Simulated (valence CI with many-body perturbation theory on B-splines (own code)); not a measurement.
## Rf+: calculated level list

Level of theory: relativistic CI+MBPT: three valence electrons over a frozen Dirac-Fock core [Rn] 5f14, radial functions for each j: 7 s, 7 p, 8 d, 6 f, 4 g, 1 h, with the one-electron correlation potential Σ1 (screened to all orders), the two-electron term Σ2, the three-electron term Σ3, Breit, model QED; selected single and double excitations, second order for the rest, scaled by the run's own slope (own B-spline code, finite nucleus).

With an open or low-lying d shell, typical errors are a few hundred cm⁻¹, and configurations can be misplaced against each other by 1,000 to 3,000.

Levels 136 to 150 of 150, with energies above the lowest level, (6d3/2 7s^2) J=3/2. "Leading %" is the weight of the configuration and term that name the level; weights of strongly mixed levels are sums over their largest components and can fall short. In the jj column 3d3/2^4 stands for four electrons in 3d with j = 3/2. Lifetimes count E1, E2, E3, M1 and M2 decay at the calculated energies, and are blank where another channel may lead or the interval is too uncertain; long ones can be off by a factor of two.

| No. | Configuration | Term | J | E (cm⁻¹) | Leading % | g | Lifetime | Second component | Leading jj |
| --- | --- | --- | --- | --- | --- | --- | --- | --- | --- |
| 136 | 6d7s7d | ⁴G | 9/2 | 86276 | 62 | 1.175 | 2.00 ns | 20 % 6d7s7d ²G | 6d3/2 7s 7d5/2 (82 %) |
| 137 | 6d7s7d | ²P | 1/2 | 86340 | 35 | 1.040 | 2.72 ns | 22 % 6d7s7d ²S | 6d3/2 7s 7d5/2 (68 %) |
| 138 | 6d7s7d | ⁴F | 5/2 | 86627 | 26 | 1.244 | 1.66 ns | 24 % 6d7s7d ⁴D | 6d3/2 7s 7d3/2 (44 %) |
| 139 | 6d7s7d | ⁴S | 3/2 | 86929 | 29 | 1.345 | 1.91 ns | 21 % 6d7s7d ²D | 6d3/2 7s 7d5/2 (67 %) |
| 140 | 6d7s7d | ⁴P | 1/2 | 87246 | 51 | 2.235 | 2.08 ns | 22 % 6d7s7d ²S | 6d3/2 7s 7d3/2 (74 %) |
| 141 | 6d²7p | ²F° | 7/2 | 87268 | 38 | 1.164 | 1.08 ns | 17 % 6f7s² ²F° | 6d5/2^2 7p3/2 (46 %) |
| 142 | 6f7s² | ²F° | 5/2 | 87316 | 73 | 0.892 | 1.83 ns | 6 % 6d7s8p ⁴F° | 6f5/2 7s^2 (73 %) |
| 143 | 6f7s² | ²F° | 7/2 | 87576 | 69 | 1.144 | 1.95 ns | 12 % 6d²7p ²F° | 6f7/2 7s^2 (69 %) |
| 144 | 6d7s8p | ⁴P° | 3/2 | 88433 | 34 | 1.269 | 5.70 ns | 25 % 6d7s8p ⁴D° | 6d3/2 7s 8p3/2 (85 %) |
| 145 | 6d7p² | ⁴F | 5/2 | 88582 | 61 | 1.081 | 1.03 ns | 5 % 6d7p² ⁴D | 6d3/2 7p1/2 7p3/2 (53 %) |
| 146 | 7s²9s | ²S | 1/2 | 88583 | 78 | 2.015 | 4.87 ns | 8 % 6d7s7d ⁴P | 7s^2 9s (78 %) |
| 147 | 6d7s8p | ⁴D° | 5/2 | 88613 | 42 | 1.225 | 4.27 ns | 17 % 6d7s8p ⁴F° | 6d3/2 7s 8p3/2 (78 %) |
| 148 | 6d7s8p | ⁴P° | 1/2 | 88766 | 81 | 2.326 | 8.20 ns | 8 % 6d7s8p ⁴D° | 6d3/2 7s 8p3/2 (91 %) |
| 149 | 6d²7p | ²F° | 5/2 | 88791 | 24 | 1.087 | 2.00 ns | 22 % 6d²7p ²D° | 6d5/2^2 7p3/2 (51 %) |
| 150 | 6d²8s | ⁴F | 3/2 | 88865 | 70 | 0.525 | 2.45 ns | 16 % 6d7s8s ²D | 6d3/2^2 8s (50 %) |

Where two levels of one J and parity lie close, their mixing, g and order are uncertain.

The run behind this took 2.4 min on one thread of Intel Xeon at 2.3 GHz. The host was shared with other jobs.
